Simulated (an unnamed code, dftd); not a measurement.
System: BHSF, charge 0, doublet. BHSF (SMILES F[B]S, doublet).
B3LYP-D3(BJ)/def2-TZVP minimum from the unnamed code:
```xyz
4

B     -0.4200     0.5788    -0.4320
F     -1.6138     0.0487    -0.5430
S      0.9251    -0.2534     0.4270
H      1.8232     0.7214     0.2149
```
Charge 0, spin multiplicity 2.

Property: enthalpy of formation at 298 K (by atomisation, with harmonic B3LYP-D3(BJ) thermal terms and the atoms' measured values of the G2/97 table; no spin-orbit terms), in kJ/mol. UHF or UKS for unpaired electrons; spin-orbit terms are left out. Correlated methods leave the cores frozen. Rows without X2C or -DK are non-relativistic. CBS(X,Y): correlation extrapolated as X^-3, Hartree-Fock from the larger set (Q,5: extrapolated as (X+1)exp(-9√X)). A bracket is a step between two methods taken in the basis named. The functionals are non-relativistic, so their misses hold any scalar relativity. '+ core + X2C': CCSD(T) terms for core correlation (cc-pwCVTZ, 1s frozen past Ne) and scalar relativity (cc-pVTZ-DK). For partners of very few electrons the exact lower level stands in for a higher one.

```
level                                                                                        program  enthalpy of formation at 298 K (kJ/mol)  difference against the last row
------------------------------------------------------------------------------------  --------------  ---------------------------------------  -------------------------------
HF/cc-pV(5+d)Z                                                                               unnamed                                    167.0                            348.3
PBE-D4/def2-TZVPD                                                                    unnamed + dftd4                                   -241.2                            -59.9
r2SCAN-D3(BJ)/def2-TZVPD                                                             unnamed + dftd3                                   -220.6                            -39.3
B3LYP-D4/def2-TZVPD                                                                  unnamed + dftd4                                   -182.3                             -1.0
PBE0-D3(BJ)/def2-TZVPD                                                               unnamed + dftd3                                   -199.4                            -18.1
PBE0/def2-TZVPD                                                                              unnamed                                   -194.5                            -13.2
r2SCANh-D4/def2-TZVPD                                                                unnamed + dftd4                                   -204.5                            -23.2
wB97M-V/def2-TZVPD                                                                           unnamed                                   -186.8                             -5.5
CCSD(T)/cc-pV(T+d)Z                                                                          unnamed                                   -133.2                             48.1
CCSD(T)/CBS(cc-pV(T+d)Z,cc-pV(Q+d)Z)                                                         unnamed                                   -175.5                              5.8
CCSD(T)/CBS(cc-pV(T+d)Z,cc-pV(Q+d)Z) + core + X2C                                            unnamed                                   -179.1                              2.2
CCSDT(Q)/cc-pV(D+d)Z                                                                         unnamed                                    -51.2                            130.1
CCSD(T)/CBS(cc-pV(Q+d)Z,cc-pV(5+d)Z) + [CCSDT(Q) - CCSD(T)]/cc-pV(D+d)Z + core + X2C         unnamed                                   -181.3                              0.0
```
